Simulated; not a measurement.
Values are calculated unless marked as measured or tabulated.
The radon ion Rn62+, configuration [Ar] 3d6 (the NIST ground configuration).

Code: a radial shooting solver on a logarithmic mesh with Libxc functionals. Model: Dirac Kohn-Sham, relativistic LDA (MacDonald-Vosko exchange, VWN5 correlation), spin-unpolarised, spherical densities, finite nucleus; open shells fill j = l - 1/2 first; Fermi nuclear charge, rms radius 5.6915 fm.

Energy parts (hartree):
total: -19811.8163
kinetic: 23921.9886
electron-nucleus: -46215.4320
Hartree: 2681.5235
exchange-correlation: -199.8963

Orbitals (lengths in bohr, moments of r in powers of bohr; r(max) is where P^2 peaks):
\begin{tabular}{lrrrrrr}
orbital & occ. & eigenvalue (hartree) & <r^4> & r(max) & <r> & <r^2> \\ \hline
1s1/2 & 2 & -3746.057 & 2.835e-07 & 0.009178 & 0.01512 & 0.0003183 \\
2s1/2 & 2 & -808.2453 & 0.00003884 & 0.05380 & 0.06253 & 0.004694 \\
2p1/2 & 2 & -785.3604 & 0.00002253 & 0.03898 & 0.05102 & 0.003271 \\
2p3/2 & 4 & -684.8493 & 0.00003803 & 0.04707 & 0.06026 & 0.004416 \\
3s1/2 & 2 & -301.3363 & 0.001198 & 0.1484 & 0.1572 & 0.02836 \\
3p1/2 & 2 & -291.7331 & 0.001003 & 0.1374 & 0.1474 & 0.02536 \\
3p3/2 & 4 & -266.7683 & 0.001425 & 0.1525 & 0.1623 & 0.03052 \\
3d3/2 & 4 & -252.3815 & 0.0008592 & 0.1166 & 0.1392 & 0.02252 \\
3d5/2 & 2 & -246.9167 & 0.0009522 & 0.1207 & 0.1437 & 0.02388 \\
4s1/2 & 0 & -154.2075 & 0.01483 & 0.3040 & 0.3029 & 0.1036 \\
4p1/2 & 0 & -150.0240 & 0.01398 & 0.2967 & 0.2959 & 0.09969 \\
4p3/2 & 0 & -140.7558 & 0.01804 & 0.3190 & 0.3163 & 0.1136 \\
\end{tabular}

The highest occupied level is 3d5/2 at -6718.9 eV. For comparison, the ionisation energy in NIST's Atomic Spectra Database is 6807 eV (theoretical). In exact Kohn-Sham theory the highest level is minus the ionisation energy, but local and semilocal functionals leave it too shallow, through self-interaction and a potential that decays too fast; potentials with the right tail come closer. The density falls to 0.001 e/bohr^3 at r = 0.53 bohr. The electron density at the nucleus is 3.673e+06 e/bohr^3. Summed over all electrons, <r^2> = 0.4016 bohr^2, which gives a Langevin (diamagnetic) susceptibility term of -0.318 x 10^-6 cm^3/mol.

Beside tabulated values, note that spin-unpolarised runs miss the spin-polarisation part of the exchange energy of open shells.

Run time: the calculation behind this took 0.08 s of wall time on one thread (processor not recorded).
